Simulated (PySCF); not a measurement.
A PySCF script (with the pyscf-properties extension) for the NMR shieldings of `[SH][Ge@H]([CH2]CCC)[NH2]`, C₄H₁₃GeNS, on a GFN2-xTB geometry:

```python
import basis_set_exchange as bse
import numpy as np
from pyscf import gto, dft
from pyscf.prop import nmr

atoms = """
C    -2.403709   -0.474284   -0.838455
C    -1.661112    0.813191   -0.507354
C    -0.948679    0.774411    0.842004
C     0.110888   -0.314514    0.946847
Ge    1.534771   -0.234992   -0.465261
N     3.072767   -1.166880   -0.119112
S     2.216790    1.867434   -0.690936
H    -2.969049   -0.355486   -1.759732
H    -1.709003   -1.300855   -0.974735
H    -3.097730   -0.730944   -0.040436
H    -2.370807    1.643623   -0.497843
H    -0.923621    1.018685   -1.290031
H    -0.471458    1.743924    1.005972
H    -1.684954    0.627655    1.638119
H    -0.350254   -1.301862    0.915776
H     0.614267   -0.229388    1.913535
H     1.111691   -0.804842   -1.814310
H     2.990884   -2.172789   -0.129089
H     3.578878   -0.902289    0.715466
H     3.354290    1.510881   -1.263156
"""
names = dict.fromkeys(["C", "Ge", "N", "S", "H"], "pcSseg-1")
basis = {el: gto.basis.parse(bse.get_basis(n, elements=[el], fmt="nwchem")) for el, n in names.items()}
mol = gto.M(atom=atoms, basis=basis, charge=0, verbose=0)
mf = dft.RKS(mol, xc="PBE0")
mf.grids.level = 2
mf.grids.alignment = dft.numint.BLKSIZE   # the property module wants whole blocks of grid points
mf.conv_tol = 1e-9
mf.kernel()

calc = nmr.RKS(mf)   # GIAO
C = mf.mo_coeff
Co = C[:, mf.mo_occ > 0]
resp = mf.gen_response(singlet=True, hermi=2)
def vind(x):   # induced exchange potential for any number of trial vectors
    d = np.einsum("pi,xij,qj->xpq", C, 2 * x.reshape(-1, C.shape[1], Co.shape[1]), Co, optimize=True)
    return np.einsum("xpq,pi,qj->xij", resp(d - d.transpose(0, 2, 1)), C, Co, optimize=True).ravel()
mo1, _ = nmr.rhf.solve_mo1(calc, with_cphf=vind)
sigma = calc.kernel(mo1)
for i, s in enumerate(sigma):   # ppm
    w = np.linalg.eigvalsh((s + s.T) / 2)
    print("%2d %-2s iso %8.1f  s11 %8.1f  s22 %8.1f  s33 %8.1f" % (i, mol.atom_pure_symbol(i), w.mean(), *w))
```

Task: What are the results?

Result: 
```
 0 C  iso    173.1  s11    159.1  s22    173.3  s33    186.7
 1 C  iso    160.2  s11    153.2  s22    158.3  s33    169.1
 2 C  iso    157.7  s11    148.3  s22    159.9  s33    164.9
 3 C  iso    160.0  s11    135.2  s22    160.9  s33    183.8
 4 Ge iso   1292.8  s11   1187.1  s22   1315.0  s33   1376.2
 5 N  iso    246.4  s11    208.4  s22    252.0  s33    278.7
 6 S  iso    744.5  s11    625.7  s22    698.7  s33    909.0
 7 H  iso     30.5  s11     26.0  s22     27.4  s33     38.2
 8 H  iso     30.5  s11     25.3  s22     31.9  s33     34.4
 9 H  iso     31.1  s11     27.0  s22     28.4  s33     38.1
10 H  iso     30.1  s11     24.6  s22     28.5  s33     37.2
11 H  iso     30.4  s11     25.2  s22     30.9  s33     35.0
12 H  iso     29.9  s11     25.4  s22     29.7  s33     34.5
13 H  iso     30.1  s11     24.9  s22     28.2  s33     37.4
14 H  iso     30.2  s11     25.5  s22     29.9  s33     35.1
15 H  iso     30.4  s11     25.1  s22     29.6  s33     36.5
16 H  iso     26.0  s11     19.4  s22     21.6  s33     36.8
17 H  iso     31.7  s11     23.1  s22     26.8  s33     45.2
18 H  iso     31.7  s11     24.1  s22     28.1  s33     42.8
19 H  iso     31.5  s11     22.8  s22     27.9  s33     43.9
```

These numbers come from an equivalent density-fitted implementation of the same equations, which agrees with the script to about 0.01 ppm for H and up to a few tenths of a ppm for heavy atoms, so last digits may differ.

Relativistic effects, spin–orbit coupling among them, are left out; they matter for Ge and for the light atoms bonded to it.

Size and cost of the density-fitted run: 215 basis functions, 96 s wall time on 1 thread of an Arm Neoverse N1, shared host; peak memory 1.1 GiB.
